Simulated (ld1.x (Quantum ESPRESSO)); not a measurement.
# Np (Z = 93), TM semilocal: configuration errors across variants

Np, norm-conserving Troullier–Martins (semilocal form), made with ld1.x (Quantum ESPRESSO) 7.5 (PBE, scalar-relativistic). Core [Xe] 4f14 5d10 6s2, reference 5f4 6p6 6d1.5 7s1.5 7p0. Waves: 7s (bound): rc 3.15 bohr; 6p (bound): rc 2.05 bohr; 6d (bound): rc 3.30 bohr; 5f (bound): rc 1.15 bohr. Local part: the f channel. Core correction: none.

All-electron excitation energies from the reference (eV): (1) 5f4 6p6 6d1 7s2 7p0 -1.037; (2) 5f4 6p6 6d1 7s1 7p0 5.779; (3) 5f4 6p6 6d1 7s0 7p0 18.033; (4) 5f4 6p6 6d0 7s0 7p0 36.382; (5) 5f4 6p5 6d1 7s2 7p0 27.384; (6) 5f3 6p6 6d2 7s1 7p0 9.494; (7) 5f3 6p6 6d2 7s2 7p0 2.206.

A semilocal file is local in each channel, so a ghost entry of none says nothing of the separable form that plane-wave codes build from it.

Errors AE − PS in meV (a dash: test not solved or not reliable):

| change | (1) | (2) | (3) | (4) | (5) | (6) | (7) | bound ghosts |
| --- | --- | --- | --- | --- | --- | --- | --- | --- |
| base | -0.5 | +0.2 | -5.6 | +21 | -62 | +26 | -50 | none |
| wave 5f (bound): rc 1.15 bohr becomes 5f (bound): rc 0.86 bohr | -0.5 | +0.3 | -5.4 | +21 | -62 | +33 | -43 | none |
| wave 5f (bound): rc 1.15 bohr becomes 5f (bound): rc 1.02 bohr | -0.5 | +0.2 | -5.5 | +21 | -62 | +27 | -49 | none |
| wave 5f (bound): rc 1.15 bohr becomes 5f (bound): rc 1.20 bohr | -0.5 | +0.2 | -5.5 | +21 | -62 | +26 | -50 | none |
| wave 5f (bound): rc 1.15 bohr becomes 5f (bound): rc 1.30 bohr | -0.5 | +0.2 | -5.6 | +21 | -62 | +26 | -50 | none |
| wave 5f (bound): rc 1.15 bohr becomes 5f (bound): rc 1.44 bohr | -0.5 | +0.2 | -5.5 | +21 | -62 | +30 | -46 | none |
| wave 5f (bound): rc 1.15 bohr becomes 5f (bound): rc 1.56 bohr | -0.5 | +0.2 | -5.5 | +22 | -62 | +34 | -42 | none |
| wave 5f (bound): rc 1.15 bohr becomes 5f (bound): rc 1.76 bohr | -0.4 | +0.3 | -5.3 | +23 | -62 | +50 | -26 | none |

Question: Give the same row for: wave 5f (bound): rc 1.15 bohr becomes 5f (bound): rc 0.72 bohr.

Answer: -0.5, +0.3, -5.2, +22, -62, +45, -31; bound ghosts: not determined.

Run times: 9 timed runs behind this needed 2.5 to 4.8 s of wall time each (median 2.8 s), on one thread (processor not recorded).
